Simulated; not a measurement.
The tellurium ion Te3+, configuration [Kr] 4d9 5s2 5p1 5d1 (not the ground configuration).

Method: scalar-relativistic Kohn-Sham, MS2 meta-GGA, spin-unpolarised, spherical densities, finite nucleus; meta-GGA in the generalised Kohn-Sham scheme; Fermi nuclear charge, rms radius 4.7423 fm; computed with a radial shooting solver on a logarithmic mesh with Libxc functionals.

Energy parts (eV):
part                       energy
total                 -184765.181
kinetic                193595.417
electron-nucleus      -444935.708
Hartree                 71301.298
exchange-correlation    -4726.188

Orbitals (lengths in bohr, moments of r in powers of bohr; <r^-3> diverges for s and p1/2):
| orbital | occ. | eigenvalue (eV) | <r> | <r^-3> |
|---|---|---|---|---|
| 1s | 2 | -31704.56 | 0.02780 | - |
| 2s | 2 | -4906.377 | 0.1197 | - |
| 2p | 6 | -4403.850 | 0.1048 | 5391 |
| 3s | 2 | -1016.295 | 0.3212 | - |
| 3p | 6 | -851.8031 | 0.3197 | 1021 |
| 3d | 10 | -605.0092 | 0.2968 | 140.4 |
| 4s | 2 | -209.1041 | 0.7605 | - |
| 4p | 6 | -157.6555 | 0.8131 | 194.6 |
| 4d | 9 | -82.3178 | 0.9419 | 20.55 |
| 4f | 0 | -14.9479 | 2.298 | 0.7181 |
| 5s | 2 | -47.0993 | 1.863 | - |
| 5p | 1 | -35.2516 | 2.134 | 26.44 |
| 5d | 1 | -19.9992 | 2.889 | 2.123 |
| 6s | 0 | -17.8661 | 3.932 | - |
| 6p | 0 | -14.2944 | 4.521 | 6.979 |

The highest occupied level is 5d at -19.999 eV. Summed over all electrons, <r^2> = 39.52 bohr^2, which gives a Langevin (diamagnetic) susceptibility term of -31.3 x 10^-6 cm^3/mol. The density falls to 0.001 e/bohr^3 at r = 4.05 bohr.

Run on one thread of a shared host, so times are rough (Arm Neoverse N1): 0.15 s of CPU time, 0.15 s wall, 10 iterations on 2259 mesh points.
